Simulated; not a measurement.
Reactions of CH9NO2Si2 (`CO[Si](N)(O)[SiH3]`).

Calculated with an electronic-structure code (gas phase, PBE0-D4/def2-TZVP geometries, no zero-point term in ΔE). CBS: MP2 limit from def2 TZ/QZ plus the TZ coupled-cluster correction, frozen cores. For Br outer-core shells are correlated without core-valence functions, which leaves a few kJ/mol of doubt a bond. Scalar relativity is left out up to krypton. Each species was taken in one conformer, which may not be the lowest.

Order these by ΔE at CCSD(T)/CBS, lowest first. (An estimate is asked.)
A. `CO[Si](N)(O)[SiH3]` + HBr → `[SiH3]Br` + `CO[SiH](N)O`
B. `CO[Si](N)(O)[SiH3]` + `CC(=N)O` → `C/C(O)=N\[SiH3]` + `CO[SiH](N)O`
C. `CO[Si](N)(O)[SiH3]` + `OBCO` → `OCBO[SiH3]` + `CO[SiH](N)O`
D. `CO[Si](N)(O)[SiH3]` + `C[O][Zn][NH2]` → `N[Si](N)(O)[SiH3]` + `C[O][Zn][O]C`
E. `CO[Si](N)(O)[SiH3]` + `CC(C)S` → `CC(C)S[SiH3]` + `CO[SiH](N)O`

A (-23.7 kcal/mol), C (-19.7 kcal/mol), E (-15.1 kcal/mol), B (-12.3 kcal/mol), D (+8.5 kcal/mol).

Largest T1 diagnostic: 0.017, for `C[O][Zn][O]C`.

Wall-clock times of runs on species here: PBE0-D4/def2-TZVP vibrational analysis (8 runs), 3.5 s to 3 min each. They ran on 2 to 4 threads of various AMD EPYC and Arm Neoverse processors (where recorded). Some shared hosts; development build.
